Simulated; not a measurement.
Input file:

```yaml
crystal:
  periodic: [false, false, false]
  atoms:
    - { symbol: Ge, position_ang: [-0.05154, 0.0, 0.027924] }
    - { symbol: H, position_ang: [0.003164, 0.0, 1.554772] }
    - { symbol: F, position_ang: [1.568243, 0.0, -0.586718] }
    - { symbol: Cl, position_ang: [-1.013433, 1.757289, -0.741989] }
    - { symbol: Cl, position_ang: [-1.013433, -1.757289, -0.741989] }
basis:
  gaussian: { orbitals: def2-SVP }
hamiltonian:
  xc: b3lyp
md:
  timestep: 1.0
  n_steps: 150
  ensemble: nvt_nose_hoover
  temperature: 1500.0
  initial_velocities: maxwell_boltzmann
  seed: 209683
  nose_hoover: { tau: 300.0, chain_length: 5 }
```

Launched with:

```bash
$ dft run input.yaml --threads 1 --pin off --max-ram 2048MiB --backend cpu --events-out ev --progress --plain --runs-dir out
```

Hardware: 1 thread of Arm Neoverse V1 (shared host).

Roughly how long does this run take, and how much memory?

9.2 min, with a peak of 0.18 GiB, for 151 ionic steps.
